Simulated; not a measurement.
Computed with frozen-core SC-NEVPT2@CASSCF(2e,2o)/aug-cc-pVTZ // PBE0-D3(BJ)/def2-TZVPD.

Input:
```yaml
crystal:
  periodic: [false, false, false]
  atoms:
    - { symbol: C, position_ang: [1.725452, 0.233793, 0.036928] }
    - { symbol: Al, position_ang: [0.625087, -0.992697, 1.255252] }
    - { symbol: Si, position_ang: [-1.600578, -0.337064, 0.058466] }
    - { symbol: H, position_ang: [2.787595, 0.251459, 0.307263] }
    - { symbol: H, position_ang: [1.650556, -0.100068, -1.008812] }
    - { symbol: H, position_ang: [1.354891, 1.269085, 0.058558] }
    - { symbol: H, position_ang: [-2.045825, 1.072456, 0.409289] }
    - { symbol: H, position_ang: [-2.868077, -1.115142, 0.343407] }
    - { symbol: H, position_ang: [-1.6291, -0.281825, -1.460351] }
basis:
  gaussian: { orbitals: aug-cc-pVTZ }
correlation:
  method: sc_nevpt2
  active_space: { window: { electrons: 2, orbitals: 2 } }
total_charge: -1
```

Output:

```
Functional definition: HF
1591 factors; integrals over basis functions are off by at most 1.3e-3 eV
mean field evaluation 1: about -15568.6921 eV, gradient 2.2e1 eV
mean field evaluation 2: about -15568.7625 eV, gradient 2.2e1 eV
mean field evaluation 4: about -15570.8325 eV, gradient 3.3e0 eV
mean field evaluation 8: about -15570.9171 eV, gradient 1.8e-1 eV
mean field evaluation 16: about -15540.9486 eV, gradient 3.9e1 eV
mean field -15570.91778339 eV, -572.2206741923 hartree, gradient 2.2e-6 eV, S^2 0.000000; 0 other end points of the search recorded, 0 dependent functions left out; unrestricted orbitals would lower it
reference -15570.91778339 eV, -572.2206741923 hartree; 20, 20 occupied and 264, 264 virtual orbitals, 1591 factors
state -15571.41784681 eV, -572.2390511840 hartree
state -15571.41784681 eV, -572.2390511840 hartree; corrected -15582.06804747 eV, -572.6304388396 hartree
Total energy: -15582.06804747 eV, -572.6304388396 hartree
```
